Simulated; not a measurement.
Reactions of C₂H₇FGeOS (`C[O][Ge]([CH3])([F])[SH]`).

Computed with an electronic-structure code on PBE0-D4/def2-TZVP structures; ΔE is electronic, products minus reactants. CCSD(T)/CBS is the MP2 limit (def2-TZVPP, def2-QZVPP) plus CCSD(T) − MP2 in def2-TZVPP, frozen cores. This one scheme is used for every species, atoms too. Functionals use def2-TZVPP. B3LYP here is the variant with VWN-RPA as its local correlation; programs differ in this. Open shells (•) are unrestricted, without spin–orbit coupling. Spin–orbit coupling would lower the free atoms: a little for C, F, O, S; clearly for Ge. Bonds to Ge are less sure, by a few kJ/mol each and by 10 to 20 or more in all where they break to atoms, as the def2 sets lack core-valence functions. Scalar relativity is left out up to krypton. One conformer a species, not always the lowest.

```csv
reaction,ωB97M-V (kJ/mol),B2PLYP (kJ/mol),PBE0-D4 (kJ/mol),B3LYP-D4 (kJ/mol)
`C[O][Ge]([CH3])([F])[SH]` → `[CH2]` (triplet) + `C[O][GeH]([F])[SH]`,488,476,482,477
`C[O][Ge]([CH3])([F])[SH]` + `O[SiH2][SiH](O)F` → `CO[SiH2][SiH](O)F` + `C[O][GeH]([F])[SH]`,105,102,105,99
`C[O][Ge]([CH3])([F])[SH]` + NH₃ → `C[O][Ge]([CH3])([NH2])[F]` + H₂S,34,33,40,37
`C[O][Ge]([CH3])([F])[SH]` + HCl → `C[O][Ge]([F])([SH])[Cl]` + CH₄,-75,-77,-74,-78
`C[O][Ge]([CH3])([F])[SH]` → `C[O][Ge][F]` + CH₃SH,136,129,151,122
`C[O][Ge]([CH3])([F])[SH]` → 2 C• + F• + Ge• + 7 H• + O• + S•,4749,4685,4733,4720
`C[O][Ge]([CH3])([F])[SH]` + ethylmethylamine → `CC[N](C)[Ge]([CH3])([F])[O]C` + H₂S,39,46,47,41
`C[O][Ge]([CH3])([F])[SH]` + `NC(O)O` → `COC(N)O` + `C[O][GeH]([F])[SH]`,95,94,96,91
`C[O][Ge]([CH3])([F])[SH]` + propene → `C=C[CH2][Ge]([CH3])([F])[O]C` + H₂S,62,65,65,63
`C[O][Ge]([CH3])([F])[SH]` → fluoromethane + `C[O][Ge][SH]`,214,206,217,191
```

Question: Give the CCSD(T)/CBS values in the same order. (Estimate.)

Answer: The calculation gave: 488, 110, 34, -69, 147, 4760, 36, 100, 58, 222 kJ/mol.

Largest T1 diagnostic: 0.015, for `C[O][Ge][F]`.

Wall times of runs on species here (2 to 23 atoms): PBE0-D4/def2-TZVPP single point (21 runs), 0.2 to 13 s each on 2 to 6 threads, plus one NVIDIA H100 GPU for 6 of the runs; PBE0-D4/def2-TZVP relaxation (21 runs), 0.6 s to 1.8 min each on 2 to 6 threads, plus one NVIDIA H100 GPU for 7 of the runs. They ran on various AMD EPYC, Arm Neoverse and Intel Xeon processors (where recorded). Some hosts and some GPUs were shared with other jobs. The program was a development build.
